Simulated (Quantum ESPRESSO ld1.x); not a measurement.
Input (ld1.x (Quantum ESPRESSO 7.5)):

```
 &input
    atom='In',
    iswitch=1,
    rel=2,
    dft='PZ',
    config='[Kr] 4d10 5s2',
    cau_fact=411.108,
    rel_dist='average',
    verbosity='high',
    lsmall=.true.,
    prefix='ld1',
    max_out_wfc=37,
    file_charge='ld1.rho',
 /
```

Command: `OMP_NUM_THREADS=1 ld1.x < ld1.in > ld1.out`

It prints (banner and zero overlaps left out):

```
     Program LD1 v.7.5 starts

     --------------------------- All-electron run ----------------------------

     dirac relativistic calculation

     atomic number is 49.00
     dft =PZ   lsd =0 sic =0 latt =0  beta=0.20 tr2=1.0E-14
     Exchange-correlation= PZ
                           (   1   1   0   0   0   0   0)
     mesh =2063 r(mesh) =  99.90100 a.u. xmin = -8.00 dx = 0.00800
     1 Ry =  13.60569312 eV, c = 411.10800000

     n l j   nl                  e(Ry)          e(Ha)          e(eV)
     Spin orbit split results
     1 0 0.5 1S 1( 2.00)   -1975.064253025    -987.532126512 -26872.1181248
     2 0 0.5 2S 1( 2.00)    -290.445072368    -145.222536184  -3951.7065237
     2 1 0.5 2P 1( 2.00)    -271.393344709    -135.696672355  -3692.4945637
     2 1 1.5 2P 1( 4.00)    -269.790498506    -134.895249253  -3670.6867302
     3 0 0.5 3S 1( 2.00)     -55.343318324     -27.671659162   -752.9842055
     3 1 0.5 3P 1( 2.00)     -47.542613830     -23.771306915   -646.8502140
     3 1 1.5 3P 1( 4.00)     -47.255118481     -23.627559240   -642.9386405
     4 0 0.5 4S 1( 2.00)      -8.743552798      -4.371776399   -118.9620962
     4 1 0.5 4P 1( 2.00)      -6.192776633      -3.096388316    -84.2570184
     4 1 1.5 4P 1( 4.00)      -6.142138314      -3.071069157    -83.5680490
     3 2 1.5 3D 1( 4.00)     -32.818007461     -16.409003731   -446.5117384
     3 2 2.5 3D 1( 6.00)     -32.754163366     -16.377081683   -445.6430953
     4 2 1.5 4D 1( 4.00)      -2.005477167      -1.002738584    -27.2859069
     4 2 2.5 4D 1( 6.00)      -1.998279357      -0.999139679    -27.1879757
     5 0 0.5 5S 1( 2.00)      -1.078236225      -0.539118112    -14.6701512
     Averaged results
     1 0     1S 1( 2.00)   -1975.064253025    -987.532126512 -26872.1181248
     2 0     2S 1( 2.00)    -290.445072368    -145.222536184  -3951.7065237
     2 1     2P 1( 6.00)    -270.324780574    -135.162390287  -3677.9560080
     3 0     3S 1( 2.00)     -55.343318324     -27.671659162   -752.9842055
     3 1     3P 1( 6.00)     -47.350950264     -23.675475132   -644.2424984
     4 0     4S 1( 2.00)      -8.743552798      -4.371776399   -118.9620962
     4 1     4P 1( 6.00)      -6.159017753      -3.079508877    -83.7977055
     3 2     3D 1(10.00)     -32.779701004     -16.389850502   -445.9905525
     4 2     4D 1(10.00)      -2.001158481      -1.000579241    -27.2271482
     5 0     5S 1( 2.00)      -1.078236225      -0.539118112    -14.6701512

     final scf error:  6.9E-15 reached in  26 iterations

     Etot =  -11503.710534 Ry,   -5751.855267 Ha, -156515.955297 eV

     Ekin =   11556.580987 Ry,    5778.290493 Ha,  157235.294458 eV
     Encl =  -27408.273899 Ry,  -13704.136950 Ha, -372908.563706 eV
     Eh   =    4650.009922 Ry,    2325.004961 Ha,   63266.608013 eV
     Exc  =    -302.027543 Ry,    -151.013771 Ha,   -4109.294062 eV

     normalization and overlap integrals

     s(1S/1S) =  1.000000  <r> =   0.0309  <r2> =    0.0013  r(max) =   0.0204
     LC norm =  0.99651788 + SC norm =  0.00348212 =  1.00000000
     s(2S/2S) =  1.000000  <r> =   0.1338  <r2> =    0.0210  r(max) =   0.1131
     LC norm =  0.99927470 + SC norm =  0.00072530 =  1.00000000
     s(2P/2P) =  1.000000  <r> =   0.1140  <r2> =    0.0158  r(max) =   0.0889
     LC norm =  0.99927150 + SC norm =  0.00072850 =  1.00000000
     s(2P/2P) =  1.000000  <r> =   0.1146  <r2> =    0.0160  r(max) =   0.0889
     LC norm =  0.99927493 + SC norm =  0.00072507 =  1.00000000
     s(3S/3S) =  1.000000  <r> =   0.3609  <r2> =    0.1487  r(max) =   0.3276
     LC norm =  0.99979270 + SC norm =  0.00020730 =  1.00000000
     s(3P/3P) =  1.000000  <r> =   0.3519  <r2> =    0.1436  r(max) =   0.3123
     LC norm =  0.99979835 + SC norm =  0.00020165 =  1.00000000
     s(3P/3P) =  1.000000  <r> =   0.3531  <r2> =    0.1446  r(max) =   0.3148
     LC norm =  0.99979928 + SC norm =  0.00020072 =  1.00000000
     s(4S/4S) =  1.000000  <r> =   0.8751  <r2> =    0.8677  r(max) =   0.7899
     LC norm =  0.99994508 + SC norm =  0.00005492 =  1.00000000
     s(4P/4P) =  1.000000  <r> =   0.9312  <r2> =    0.9931  r(max) =   0.8222
     LC norm =  0.99995158 + SC norm =  0.00004842 =  1.00000000
     s(4P/4P) =  1.000000  <r> =   0.9346  <r2> =    1.0003  r(max) =   0.8288
     LC norm =  0.99995187 + SC norm =  0.00004813 =  1.00000000
     s(3D/3D) =  1.000000  <r> =   0.3243  <r2> =    0.1249  r(max) =   0.2577
     LC norm =  0.99981142 + SC norm =  0.00018858 =  1.00000000
     s(3D/3D) =  1.000000  <r> =   0.3247  <r2> =    0.1252  r(max) =   0.2577
     LC norm =  0.99981172 + SC norm =  0.00018828 =  1.00000000
     s(4D/4D) =  1.000000  <r> =   1.1687  <r2> =    1.6366  r(max) =   0.9270
     LC norm =  0.99996828 + SC norm =  0.00003172 =  1.00000000
     s(4D/4D) =  1.000000  <r> =   1.1705  <r2> =    1.6419  r(max) =   0.9270
     LC norm =  0.99996837 + SC norm =  0.00003163 =  1.00000000
     s(5S/5S) =  1.000000  <r> =   2.5490  <r2> =    7.3688  r(max) =   2.1819
     LC norm =  0.99999310 + SC norm =  0.00000690 =  1.00000000

     LC charge = 47.98299347 + SC charge =  0.01700653 = 48.00000000

     ------------------------ End of All-electron run ------------------------
```

Run on one thread of a shared host, so times are rough (Intel(R) Xeon(R) Processor @ 2.60GHz): 0.67 s of CPU time, 0.7 s wall, 26 iterations on 2063 mesh points.
